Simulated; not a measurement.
Reactions of GeH$_{5}$PS, SMILES `[PH2][GeH2][SH]`.

Calculated with an electronic-structure code (gas phase, PBE0-D4/def2-TZVP geometries, no zero-point term in ΔE). CCSD(T)/CBS is the MP2 limit (def2-TZVPP, def2-QZVPP) plus CCSD(T) − MP2 in def2-TZVPP, frozen cores. This one scheme is used for every species, atoms too. Functionals use def2-TZVPP. Open shells (•) are unrestricted, without spin–orbit coupling. Spin–orbit coupling would lower the free atoms: a little for S; clearly for Ge. Bonds to Ga, Ge are less sure, by a few kJ/mol each and by 10 to 20 or more in all where they break to atoms, as the def2 sets lack core-valence functions. Scalar relativity is left out up to krypton. One conformer a species, not always the lowest.

```tsv
reaction	r2SCAN-D4 (eV)	PBE-D4 (eV)	PBE0-D4 (eV)	ωB97X-V (eV)	CCSD(T)/CBS(def2) (eV)
`[PH2][GeH2][SH]` + H₂O → `[OH][GeH2][SH]` + PH₃	-0.06	0.04	0.04	-0.12	-0.02
`[PH2][GeH2][SH]` + H–F → `[F][GeH2][SH]` + PH₃	-0.40	-0.28	-0.27	-0.47	-0.31
`[PH2][GeH2][SH]` + `N#C[SiH3]` → `[SiH3]P` + `N#[C][GeH2][SH]`	0.28	0.26	0.25	0.24	0.27
`[PH2][GeH2][SH]` + `[PH2][GaH2]` → `P[PH][GaH2]` + `[SH][GeH3]`	0.24	0.24	0.25	0.31	0.25
`[PH2][GeH2][SH]` + `O[SiH3]` → `[SiH3][O][GeH2][SH]` + PH₃	-0.19	-0.09	-0.12	-0.27	-0.22
`[PH2][GeH2][SH]` + `N[SiH3]` → `N[SiH2][GeH2][SH]` + PH₃	0.13	0.10	0.11	0.12	0.13
`[PH2][GeH2][SH]` → `[GeH2]` + `PS`	2.63	2.47	2.57	2.50	2.47
`[PH2][GeH2][SH]` → Ge• + 5 H• + P• + S•	22.26	22.21	22.01	22.57	22.25
`[PH2][GeH2][SH]` + H₂ → `[SH][GeH3]` + PH₃	0.15	0.19	0.14	0.04	0.11
`[PH2][GeH2][SH]` + `N=C=O` → `O=C=NP` + `[SH][GeH3]`	0.47	0.51	0.48	0.37	0.44
```

Largest T1 diagnostic: 0.018, for `N=C=O`.

Wall-clock times of runs on species here (2 to 11 atoms): PBE-D4/def2-TZVPP single point (21 runs), 0.1 to 3.3 s each; wB97X-V/def2-TZVPP single point (21 runs), 0.15 to 12 s each; PBE0-D4/def2-TZVP relaxation (21 runs), 0.15 to 72 s each; PBE0-D4/def2-TZVP vibrational analysis (20 runs), 0.15 s to 2.4 min each. They ran on 2 to 4 threads of various Arm Neoverse and Intel Xeon processors (where recorded). Some hosts were shared, and the program was a development build.
